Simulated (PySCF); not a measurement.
## Exercise with solution: oscillator strength and radiative lifetime

Al2(mu-NMe2)2(H)4 (C4H16Al2N2), SMILES [AlH2][N](C)C.C[N]([AlH2])C (of the two monomers; the molecule is their bridged dimer), neutral, multiplicity 1.

Geometry: ωB97X-D3(BJ)/def2-SVP. The isomer is the one that the SMILES or the coordinates give; other isomers of the formula were not compared.

PySCF with TDA-B3LYP/def2-SVP puts the first singlet state with f over 0.02 at 7.05 eV (vertical), with the transition dipole (0.473, 0.000, 0.000) in atomic units.

Problem. Find the oscillator strength, the wavelength and the radiative lifetime that this transition would have in vacuum if emission retraced absorption.

Solution. 
|μ|² = 0.2237 au, so |μ| = 1.20 D. ΔE = 7.05/27.211 = 0.2591 hartree. f = (2/3) ΔE |μ|² = 0.039 (the program prints 0.039).
λ = 1239.84/7.05 = 176 nm; ν = 56862 cm⁻¹.
Einstein's coefficient A = 0.6670 ν² f s⁻¹ (ν in cm⁻¹) = 8.3e7 s⁻¹, so τ = 1/A = 12 ns. This state is S5; the lower singlets have f = 0.000, 0.000, 0.000, 0.001. The figure is the radiative limit of this one transition; relaxation, internal conversion, crossing to triplets and a medium change what is measured.
